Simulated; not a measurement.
Reactions of C6H10O, SMILES `CC(=O)C=C(C)C`.

Computed with an electronic-structure code on PBE0-D4/def2-TZVP structures; ΔE is electronic, products minus reactants. CCSD(T)/CBS adds triple-zeta CCSD(T) − MP2 to the extrapolated MP2 energy (def2 sets, frozen cores). This one scheme is used for every species, atoms too. DFT in def2-TZVPP. Open shells (•) are unrestricted, without spin–orbit coupling. Spin–orbit coupling would lower the free atoms: a little for C, O. Elements past krypton have def2 core potentials. For Sn outer-core shells are correlated without core-valence functions, so the limit isn't a true one: a few kJ/mol of doubt a bond, and 10 to 20 or more in all where bonds break to atoms. One conformer a species, not always the lowest.

| reaction | CCSD(T)/CBS(def2) (kJ/mol) |
| --- | --- |
| `CC(=O)C=C(C)C` + `OB(O)F` → `CC1=CC(C)=[O+][B-](O)(F)O1` + CH₄ | -34 |
| `CC(=O)C=C(C)C` → 6 C• + 10 H• + O• | 7192 |
| `CC(=O)C=C(C)C` + CH₄ → `CC=C(C)C` + `CC=O` | 44 |
| `CC(=O)C=C(C)C` + H–F → `CC(C)=CF` + `CC=O` | ? |
| `CC(=O)C=C(C)C` + `CBO` → `CBOC(C)=O` + `C=C(C)C` | 0 |
| `CC(=O)C=C(C)C` + `CC(=O)O` → `CC(=O)OC(C)=O` + `C=C(C)C` | 21 |
| `CC(=O)C=C(C)C` + `[OH][Sn][Cl]` → `CC1=CC(C)=[O+][Sn-]([Cl])[O]1` + CH₄ | ? |

Fill in the missing values. (An estimate is asked.)

The program gave: `CC(=O)C=C(C)C` + H–F → `CC(C)=CF` + `CC=O`: +79.1 kJ/mol; `CC(=O)C=C(C)C` + `[OH][Sn][Cl]` → `CC1=CC(C)=[O+][Sn-]([Cl])[O]1` + CH₄: -129.6 kJ/mol.

Largest T1 diagnostic: 0.017, for `CC1=CC(C)=[O+][Sn-]([Cl])[O]1`.

Wall times of runs on species here (2 to 18 atoms): PBE0-D4/def2-TZVPP single point (15 runs), 0.15 to 8 s each on 2 to 5 threads, plus one NVIDIA H100 GPU for 4 of the runs; PBE0-D4/def2-TZVP vibrational analysis (11 runs), 1.2 s to 3.7 min each on 2 to 4 threads, plus one NVIDIA H100 GPU for one of the runs. They ran on various AMD EPYC, Arm Neoverse and Intel Xeon processors (where recorded). Some hosts and some GPUs were shared with other jobs. The program was a development build.
